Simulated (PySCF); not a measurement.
Species: C6H8GeO.
SMILES: `CC(=O)C1=[CH][GeH2][CH]=C1`

All values: B3LYP/def2-SVPD (PySCF, non-relativistic), on one gas-phase PBE0-D3(BJ)/def2-SVP geometry that isn't relaxed in the solvent. The solvent is an IEF-PCM continuum (cavity from Bondi-type radii × 1.2), and excitations are vertical TDDFT with non-equilibrium linear response and a frozen core. Only the electrostatic response of the medium enters. Spin–orbit coupling is left out although an atom past zinc is present.

Gas-phase singlets (H = HOMO, L = LUMO):

| state | E (eV) | λ (nm) | f | leading configuration |
| --- | --- | --- | --- | --- |
| S1 | 3.424 | 362 | 0.000 | H-1→L 94% |
| S2 | 3.946 | 314 | 0.026 | H→L 97% |
| S3 | 5.077 | 244 | 0.000 | H-2→L 76% |
| S4 | 5.188 | 239 | 0.000 | H-1→L+1 75% |
| S5 | 5.374 | 231 | 0.024 | H→L+1 73% |

Problem. What are the lowest 5 singlets in acetone (ε = 20.49)?

Solution. 
```csv
state,E (eV),λ (nm),f,leading configuration,change by rank (eV)
S1,3.608,344,0.000,H-1→L 94%,+0.184
S2,3.848,322,0.032,H→L 98%,-0.098
S3,4.996,248,0.000,H-2→L 91%,-0.081
S4,5.363,231,0.035,H→L+1 74%,+0.175
S5,5.397,230,0.002,H-1→L+1 57%,+0.023
```

Problem. The ground-state energy changes by -0.228 eV from gas to acetone. By how much does the total energy of gas-phase S1 change?

Solution. E(S1) = E(S0) + excitation energy, so it changes by -0.228 + 0.184 = -0.044 eV: it is lowered less than the ground state, which is what a blue shift means. This is the vertical state, with the slow part of the continuum still set for S0.

Problem. How do the frontier levels move from gas to acetone?

Solution. 
```tsv
orbital	gas (eV)	solvent (eV)	change (eV)
LUMO+2	0.12	0.29	+0.17
LUMO+1	-0.74	-0.65	+0.09
LUMO	-2.45	-2.39	+0.06
HOMO	-6.88	-6.78	+0.10
HOMO-1	-7.18	-7.34	-0.16
HOMO-2	-8.74	-8.54	+0.20
HOMO-3	-8.83	-8.71	+0.12
```

The HOMO–LUMO gap goes from 4.43 to 4.39 eV.

The values belong to the conformer `[CH3:1][C:2](=[O:3])[C:4]1=[CH:5][GeH2:6][CH:7]=[CH:8]1`: C1–C2–C4–C5 178°.

Run times: of two timed runs behind this (TDDFT B3LYP/def2-SVPD; inputs of 16 atoms), the shorter took 44 s of wall time and the longer 4.3 min, on one thread of Arm Neoverse V2. The hosts were shared with other jobs.
